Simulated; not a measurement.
`F[SiH2]C[SiH](F)F` → `[CH2]` (triplet) + `F[SiH2][SiH](F)F` at 400 K and 1 bar (formal loss of a carbene).

Isolated molecules relaxed with PBE0-D4/def2-TZVP; ΔE leaves out vibrations. CCSD(T)/CBS adds triple-zeta CCSD(T) − MP2 to the extrapolated MP2 energy (def2 sets, frozen cores). This one scheme is used for every species. Triplets are unrestricted, without spin–orbit coupling. One conformer a species, not always the lowest.

| species | CCSD(T)/CBS energy (Eh) | H − E (kJ/mol) | S (J/(mol·K)) |
| --- | --- | --- | --- |
| `F[SiH2]C[SiH](F)F` | -918.82142 | 201.6 | 430.9 |
| `[CH2]` (triplet) | -39.09499 | 59.0 | 205.7 |
| `F[SiH2][SiH](F)F` | -879.52477 | 124.0 | 387.4 |

H − E and S are ideal-gas, rigid-rotor, harmonic terms from PBE0-D4/def2-TZVP, for one conformer and one mirror image of each species, with the whole ground term of open shells counted as degenerate. 1 Eh = 2625.50 kJ/mol, R = 8.31446 J/(mol·K).

Q: By hand: ΔE, ΔH, ΔS and ΔG.

A: ΔE = (-39.09499) + (-879.52477) − (-918.82142) = 0.20166 Eh = 529.5 kJ/mol. Δ(H − E) = 59.0 + 124.0 − 201.6 = -18.6, so ΔH = 510.9 kJ/mol. ΔS = 205.7 + 387.4 − 430.9 = 162.2 J/(mol·K). ΔG = 510.9 − 400 × (162.2)/1000 = 446.0 kJ/mol.

Q: By hand: the equilibrium constant, and the temperature at which ΔG would vanish if ΔH and ΔS stayed fixed.

A: log₁₀ K = −ΔG/(RT ln 10) = -58.2. ΔG = 0 at ΔH/ΔS = 3150 K, far beyond where these terms or the molecules hold.

The number of gas molecules changes by +1, which sets the sign of ΔS. A doubt of 5 kJ/mol in ΔE shifts log₁₀ K by 0.7 here. Other conformers and mirror images would add mixing entropy, several J/(mol·K) or more a flexible species. Modes under 60 cm⁻¹, often nearly free rotors, make the harmonic entropy too high. A triplet takes part, so the spin changes. These are equilibria of isolated gas molecules and say nothing of rates. Largest T1 diagnostic: 0.012 (customary marks: 0.02 for closed shells, 0.045 for open ones).

Wall times of runs on species here (3 to 11 atoms): PBE0-D4/def2-TZVP relaxation (3 runs), 2.4 to 32 s each; PBE0-D4/def2-TZVP vibrational analysis (3 runs), 1.9 s to 2.6 min each. They ran on 2 to 4 threads of various AMD EPYC and Intel Xeon processors. The hosts were shared with other jobs. The program was a development build.
